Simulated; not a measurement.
Calculated with an electronic-structure code (gas phase, PBE0-D4/def2-TZVP geometries, no zero-point term in ΔE). CBS: MP2 limit from def2 TZ/QZ plus the TZ coupled-cluster correction, frozen cores. Functionals use def2-TZVPP. B3LYP here is the variant with VWN-RPA as its local correlation; programs differ in this. HSE06 is defined as in plane-wave codes. Elements past krypton have def2 core potentials. For Ge, In outer-core shells are correlated without core-valence functions, which leaves a few kJ/mol of doubt a bond. Scalar relativity is left out up to krypton. One conformer a species, not always the lowest.

Consider the cleavage of the In–Ge bond: `[F][In]([Cl])[GeH3]` + `CC(C)(C)O` → `CC(C)(C)[O][In]([F])[Cl]` + GeH₄.

`[F][In]([Cl])[GeH3]`:

Z-matrix (Å, degrees):
```
Ge
In 1 2.579
H 1 1.533 2 108.0
H 1 1.533 2 108.6 3 119.4
H 1 1.532 2 109.1 3 -120.0
Cl 2 2.321 1 129.4 3 111.1
F 2 1.948 1 122.1 3 -68.6
```

`CC(C)(C)O`:

```xyz
15

C     0.967    0.925   -0.534
C    -0.166   -0.027   -0.175
C     0.311   -1.467   -0.206
C    -0.748    0.319    1.189
O    -1.189    0.048   -1.166
H     1.356    0.690   -1.527
H     0.615    1.961   -0.539
H     1.786    0.856    0.186
H     0.696   -1.715   -1.197
H    -0.516   -2.143    0.020
H     1.104   -1.628    0.528
H     0.005    0.227    1.976
H    -1.580   -0.347    1.424
H    -1.118    1.349    1.202
H    -1.522    0.950   -1.183
```

`CC(C)(C)[O][In]([F])[Cl]`:

```xyz
17

C     1.264    0.636   -0.408
C     0.229   -0.321    0.166
C    -0.580   -0.970   -0.948
C     0.903   -1.384    1.024
O    -0.640    0.376    1.058
In   -1.763    1.869    0.482
F    -2.860    2.650    1.868
Cl   -1.984    2.845   -1.593
H     1.809    1.129    0.399
H     1.985    0.111   -1.039
H     0.785    1.400   -1.030
H    -1.348   -1.622   -0.525
H     0.056   -1.568   -1.605
H    -1.065   -0.210   -1.571
H     1.457   -0.913    1.838
H     1.598   -1.980    0.427
H     0.154   -2.048    1.457
```

GeH₄:

Z-matrix (Å, degrees):
```
Ge
H 1 1.534
H 1 1.534 2 109.5
H 1 1.534 2 109.5 3 -120.0
H 1 1.534 2 109.5 3 120.0
```

Is it downhill or uphill in electronic energy at CCSD(T)/CBS, and by how much? (An estimate is asked.)

Computed: Uphill: ΔE = +45.3 kJ/mol.

What do these levels give: revPBE-D4, r2SCAN-D4, r2SCANh-D4, HSE06-D4, BHLYP-D4, B3LYP, BHLYP, CAM-B3LYP, MP2/def2-SVP, CCSD/def2-SVP, CCSD/def2-TZVPP, SCS-MP2/def2-QZVPP? (An estimate is asked.)

Computed: revPBE-D4 51.4, r2SCAN-D4 51.6, r2SCANh-D4 55.2, HSE06-D4 63.0, BHLYP-D4 57.2, B3LYP 66.0, BHLYP 66.2, CAM-B3LYP 59.2, MP2/def2-SVP 28.7, CCSD/def2-SVP 39.6, CCSD/def2-TZVPP 50.3, SCS-MP2/def2-QZVPP 43.5 kJ/mol.

Largest T1 diagnostic among the species: 0.015.

From BLYP to BHLYP (50 % exact exchange), in def2-TZVPP and without D4, ΔE moves by +3.6 kJ/mol. At CCSD(T), def2-SVP lies −10.1 kJ/mol from the extrapolated value and def2-TZVPP −1.1 kJ/mol.

Wall times of runs on species here (5 to 17 atoms): revPBE-D4/def2-TZVPP single point (4 runs), 0.65 to 3.5 s each on 2 to 4 threads, plus one NVIDIA H100 GPU for one of the runs; PBE0-D4/def2-TZVPP single point (4 runs), 0.7 to 6 s each on 2 to 4 threads, plus one NVIDIA H100 GPU for one of the runs; r2SCAN-D4/def2-TZVPP single point (4 runs), 1.4 to 7.5 s each on 2 to 4 threads, plus one NVIDIA H100 GPU for one of the runs; MP2/def2-QZVPP single point (3 runs), 6.5 to 50 s each on 2 to 4 threads, plus one NVIDIA H100 GPU for one of the runs; CCSD(T)/def2-QZVPP single point, 33 s on 2 threads; CCSD(T)/def2-TZVPP single point (4 runs), 2.8 s to 17 min each on 2 to 4 threads, plus one NVIDIA H100 GPU for one of the runs. The processor was Arm Neoverse V1 (where recorded). Some hosts and some GPUs were shared with other jobs. The program was a development build.
